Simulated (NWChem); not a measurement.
|  | SMILES | formula | geometry optimised at |
|---|---|---|---|
| A | C=C=C([SiH3])Cl | C3H5ClSi | PBE0/def2-SVP |
| B | ClC1=CCC1 | C4H5Cl | PBE0/def2-SVP |
| C | C(C(=C)Cl)=C | C4H5Cl | PBE0/def2-SVP |
| D | O[SiH](O)[SiH2]F | Si2H5O2F | PBE0/def2-SVP |

Problem. Rank by solvation free energy in water, lowest first, as NWChem gives it at PBE0/def2-SVP with SMD on gas-phase geometries. Flexible species stand in one conformer each, which need not be the lowest.

Solution. D (-7.5 kcal/mol), B (0.1 kcal/mol), C (0.8 kcal/mol), A (2.0 kcal/mol)
